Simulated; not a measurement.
This triplet lies 0.59 eV below the relaxed singlet at the level B3LYP/cc-pVTZ // B3LYP-D3(BJ)/def2-TZVP; other levels give the other order.

These are B3LYP-D3(BJ)/def2-TZVP values and carry that method's errors. No frequencies were computed at this level.

Input:
```yaml
crystal:
  periodic: [false, false, false]
  atoms:
    - { symbol: C, position_ang: [0.359038, 1.416322, -1.142919] }
    - { symbol: C, position_ang: [0.173458, 0.723922, 0.033343] }
    - { symbol: C, position_ang: [0.296452, 1.320247, 1.268934] }
    - { symbol: C, position_ang: [-0.173384, -0.723952, -0.033342] }
    - { symbol: C, position_ang: [-1.24477, -1.183747, 0.700262] }
    - { symbol: C, position_ang: [0.58924, -1.552826, -0.826319] }
    - { symbol: H, position_ang: [0.602962, 2.463745, -1.134837] }
    - { symbol: H, position_ang: [0.245093, 0.93835, -2.09847] }
    - { symbol: H, position_ang: [0.162122, 0.761309, 2.176734] }
    - { symbol: H, position_ang: [0.552747, 2.361013, 1.357037] }
    - { symbol: H, position_ang: [-1.529768, -2.2204, 0.671747] }
    - { symbol: H, position_ang: [-1.837577, -0.520085, 1.302547] }
    - { symbol: H, position_ang: [0.373922, -2.60436, -0.893859] }
    - { symbol: H, position_ang: [1.430464, -1.179539, -1.380861] }
basis:
  gaussian: { orbitals: def2-tzvp }
hamiltonian:
  xc: b3lyp
  dispersion: d3bj
relax:
  max_steps: 150
magnetization:
  spin_polarized: true
  initial_magnetization: 2
```

Output:

```
Functional definition: B3LYP
1432 factors; their error is unknown
mean field evaluation 1: about -6339.5479 eV, gradient 4.9e1 eV
mean field evaluation 2: about -6334.6307 eV, gradient 5.6e1 eV
mean field evaluation 4: about -6351.5335 eV, gradient 4.2e0 eV
mean field evaluation 8: about -6351.6125 eV, gradient 2.9e-2 eV
mean field evaluation 16: about -6351.5927 eV, gradient 3.1e-4 eV
mean field -6351.59270076 eV, -233.4167264889 hartree, gradient 1.1e-5 eV, S^2 2.048552; 0 other end points of the search recorded, 0 dependent functions left out
reference -6351.59298859 eV, -233.4167370664 hartree; 23, 21 occupied and 211, 213 virtual orbitals, 1432 factors
relax step   1: F+E_penalty+E_count = -6352.15840615 eV  Δ(F+E_penalty+E_count) = +0.000e0 eV  max|allowed force component| = 2.324e-1 eV/Å  Δτ_max = 0.0000 Å  (35 SCF iters, accepted)
these checks for a lower state are left out or cut short: starts, cluster_reference, orbital_swaps, neighbouring_geometries, increment
1432 factors; their error is unknown
mean field -6351.60877287 eV, -233.4173171280 hartree, gradient 1.6e-5 eV, S^2 2.049807; 0 other end points of the search recorded, 0 dependent functions left out
reference -6351.60906135 eV, -233.4173277293 hartree; 23, 21 occupied and 211, 213 virtual orbitals, 1432 factors
relax step   2: F+E_penalty+E_count = -6352.17172862 eV  Δ(F+E_penalty+E_count) = -1.332e-2 eV  max|allowed force component| = 5.345e-2 eV/Å  Δτ_max = 0.0260 Å  (36 SCF iters, accepted)
these checks for a lower state are left out or cut short: starts, cluster_reference, orbital_swaps, neighbouring_geometries, increment
1432 factors; their error is unknown
mean field evaluation 32: about -6351.6109 eV, gradient 5.1e-3 eV
mean field -6351.61090514 eV, -233.4173954874 hartree, gradient 1.3e-5 eV, S^2 2.050210; 0 other end points of the search recorded, 0 dependent functions left out
reference -6351.61119368 eV, -233.4174060910 hartree; 23, 21 occupied and 211, 213 virtual orbitals, 1432 factors
relax step   3: F+E_penalty+E_count = -6352.17290130 eV  Δ(F+E_penalty+E_count) = -1.173e-3 eV  max|allowed force component| = 1.147e-2 eV/Å  Δτ_max = 0.0119 Å  (36 SCF iters, accepted)
these checks for a lower state are left out or cut short: starts, cluster_reference, orbital_swaps, neighbouring_geometries, increment
1432 factors; their error is unknown
mean field -6351.61103874 eV, -233.4174003970 hartree, gradient 1.2e-5 eV, S^2 2.050190; 0 other end points of the search recorded, 0 dependent functions left out
reference -6351.61132710 eV, -233.4174109943 hartree; 23, 21 occupied and 211, 213 virtual orbitals, 1432 factors
relax step   4: F+E_penalty+E_count = -6352.17304227 eV  Δ(F+E_penalty+E_count) = -1.410e-4 eV  max|allowed force component| = 1.284e-2 eV/Å  Δτ_max = 0.0092 Å  (37 SCF iters, accepted)
these checks for a lower state are left out or cut short: starts, cluster_reference, orbital_swaps, neighbouring_geometries, increment
1432 factors; their error is unknown
mean field -6351.61106604 eV, -233.4174014004 hartree, gradient 1.1e-5 eV, S^2 2.050048; 0 other end points of the search recorded, 0 dependent functions left out
reference -6351.61135405 eV, -233.4174119844 hartree; 23, 21 occupied and 211, 213 virtual orbitals, 1432 factors
relax step   5: F+E_penalty+E_count = -6352.17318340 eV  Δ(F+E_penalty+E_count) = -1.411e-4 eV  max|allowed force component| = 8.086e-3 eV/Å  Δτ_max = 0.0097 Å  (37 SCF iters, accepted)
1432 factors; their error is unknown
mean field evaluation 64: about -6351.6106 eV, gradient 4.0e-1 eV
mean field -6351.61106604 eV, -233.4174014004 hartree, gradient 1.2e-5 eV, S^2 2.050048; 1 other end points of the search recorded, 0 dependent functions left out
reference -6351.61135405 eV, -233.4174119844 hartree; 23, 21 occupied and 211, 213 virtual orbitals, 1432 factors
Total energy: -6352.17347140 eV, -233.4380694163 hartree
Atom 0 at     0.379425     1.427815    -1.143862 Å, force     0.003453     0.002923    -0.006657 eV/Å
Atom 1 at     0.174741     0.729367     0.033593 Å, force     0.000434     0.001990     0.000045 eV/Å
Atom 2 at     0.283540     1.339585     1.271302 Å, force    -0.001995     0.003518     0.006938 eV/Å
Atom 3 at    -0.174714    -0.729375    -0.033578 Å, force    -0.000466    -0.001979    -0.000054 eV/Å
Atom 4 at    -1.239566    -1.201972     0.713997 Å, force    -0.004414    -0.002634     0.006163 eV/Å
Atom 5 at     0.576629    -1.565436    -0.841422 Å, force     0.002824    -0.003771    -0.006550 eV/Å
Atom 6 at     0.641494     2.477435    -1.123478 Å, force    -0.002810    -0.007142    -0.000993 eV/Å
Atom 7 at     0.264852     0.954357    -2.108262 Å, force     0.001437     0.002817     0.008086 eV/Å
Atom 8 at     0.151490     0.783682     2.188304 Å, force     0.000211     0.003851    -0.007742 eV/Å
Atom 9 at     0.524890     2.391589     1.347683 Å, force    -0.000692    -0.007696     0.000310 eV/Å
Atom 10 at    -1.506700    -2.250261     0.691079 Å, force     0.000633     0.007695    -0.000098 eV/Å
Atom 11 at    -1.841195    -0.540463     1.320466 Å, force     0.005743    -0.004696    -0.004482 eV/Å
Atom 12 at     0.340285    -2.618754    -0.915304 Å, force     0.002946     0.007125     0.000813 eV/Å
Atom 13 at     1.424827    -1.197569    -1.400520 Å, force    -0.007304    -0.002001     0.004221 eV/Å
Dipole moment:    -0.000016     0.000004    -0.000008 e Å
```

Cost: roughly 70 core-seconds.
